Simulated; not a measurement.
All-electron atom: the thallium ion Tl2+ in [Xe] 4f14 5d10 6s1. All-electron calculation, scalar-relativistic Kohn-Sham, BLYP, spin-unpolarised, spherical densities, point nucleus. Program: a radial shooting solver on a logarithmic mesh with Libxc functionals.

Unscreened Slater integrals over Kohn-Sham orbitals (eV).

integral,value
"F0(6s,6s)",10.743
"F0(6s,5d)",12.663
"G2(6s,5d)",2.8740
"F0(6s,5p)",13.271
"G1(6s,5p)",1.0069
"F0(6s,4f)",14.090
"G3(6s,4f)",0.38921
"F0(5d,5d)",18.038
"F2(5d,5d)",9.3570
"F4(5d,5d)",6.2103
"F0(5d,5p)",20.448
"F2(5d,5p)",10.178
"G1(5d,5p)",12.308
"G3(5d,5p)",7.6329
"F0(5d,4f)",23.395
"F2(5d,4f)",5.4988
"F4(5d,4f)",2.5569
"G1(5d,4f)",1.6826
"G3(5d,4f)",1.6398
"G5(5d,4f)",1.3283
"F0(5p,5p)",24.308
"F2(5p,5p)",13.098
"F0(5p,4f)",30.017
"F2(5p,4f)",9.2617
"G2(5p,4f)",3.3307
"G4(5p,4f)",2.8749
"F0(4f,4f)",53.115
"F2(4f,4f)",26.603
"F4(4f,4f)",16.992
"F6(4f,4f)",12.314

The run behind this took 0.14 s (wall time) on one thread (processor not recorded).
